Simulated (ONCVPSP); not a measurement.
LDA (Perdew-Zunger) ONCV dataset for Po (Z = 84), fully relativistic all-electron reference.

ONCVPSP 4.0.1 was run on this input:

```
# ATOM AND REFERENCE CONFIGURATION
# atsym  z   nc   nv     iexc    psfile
  Po 84.00   12    3        3      upf
#
#   n    l    f
    1    0    2.00
    2    0    2.00
    2    1    6.00
    3    0    2.00
    3    1    6.00
    3    2   10.00
    4    0    2.00
    4    1    6.00
    4    2   10.00
    4    3   14.00
    5    0    2.00
    5    1    6.00
    5    2   10.00
    6    0    2.00
    6    1    3.00
#
# PSEUDOPOTENTIAL AND OPTIMIZATION
# lmax
    2
#
#   l,   rc,      ep,       ncon, nbas, qcut
    0    1.60    0.00    5    9    4.50
    1    1.75    0.00    4    7    4.60
    2    1.75    0.00    4    9    7.30
#
# LOCAL POTENTIAL
# lloc, lpopt,  rc(5),   dvloc0
    4    5    1.30   -1.00
#
# VANDERBILT-KLEINMAN-BYLANDER PROJECTORs
# l, nproj, debl
    0    2    1.40
    1    2    1.80
    2    1    2.30
#
# MODEL CORE CHARGE
# icmod, fcfact, rcfact
    4    0.40    0.00
#
# LOG DERIVATIVE ANALYSIS
# epsh1, epsh2, depsh
   -3.00    5.00    0.02
#
# OUTPUT GRID
# rlmax, drl
    6.00    0.01
#
# TEST CONFIGURATIONS
# ncnf
    4
# nvcnf
#   n    l    f
    3
    5    2   10.00
    6    0    2.00
    6    1    4.00
#
    3
    5    2   10.00
    6    0    2.00
    6    1    2.00
#
    3
    5    2   10.00
    6    0    2.00
    6    1    1.00
#
    3
    5    2   10.00
    6    0    1.00
    6    1    4.00
#
```

Command:

```bash
oncvpspr.x < Po.dat > Po.out
```

The program printed (shortened: citation, most of the input echo, consistency checks and plot data are left out):

```
ONCVPSP  (Optimized Norm-Conservinng Vanderbilt PSeudopotential)
relativistic version 4.0.1

#   n    l    f        energy (Ha)
    1    0    2.00    -3.4195652D+03
    2    0    2.00    -6.1690204D+02
    2    1    6.00    -5.0288227D+02    -5.9308192D+02
    3    0    2.00    -1.4992279D+02
    3    1    6.00    -1.1887823D+02    -1.3914027D+02
    3    2   10.00    -9.6959141D+01    -1.0123986D+02
    4    0    2.00    -3.5075003D+01
    4    1    6.00    -2.5332831D+01    -3.0369288D+01
    4    2   10.00    -1.6746351D+01    -1.7685951D+01
    4    3   14.00    -6.5691551D+00    -6.7889990D+00
    5    0    2.00    -6.6179648D+00
    5    1    6.00    -3.9486514D+00    -4.9558719D+00
    5    2   10.00    -1.4823865D+00    -1.6100008D+00
    6    0    2.00    -9.2617329D-01
    6    1    3.00    -4.5772904D-01    -5.6293535D-01

Reference configufation results
  iterations    25
  all-electron total energy (Ha)   -2.22356163D+04

Begin loop to  construct optimized pseudo wave functions
and semi-local pseudopoentials for all angular momenta

   Wellstate for l =  0  n =  7 kap= -1
     eigenvalue =   0.4738
     asymptotic potential =   0.9738
     half-point radius =  3.1463

Calculating optimized projector #   1

 for l=   0

    Fraction of norm inside rc  0.262990
    Optimizing pswf for qcut=   4.50 a_B^-1,  ecut=  10.12 Ha
    Residual kinetic energy error=  3.19D-03 Ha
 ERROR pspot:  first pseudo wave function has node,          program will stop
 ERROR pspot: try changing psp parameters for this l
```

The run stopped because the optimised pseudo-wave of the first projector has a node, so the radial equation cannot be inverted for a potential.

The run took about 0.39 s on one core of a shared server CPU.
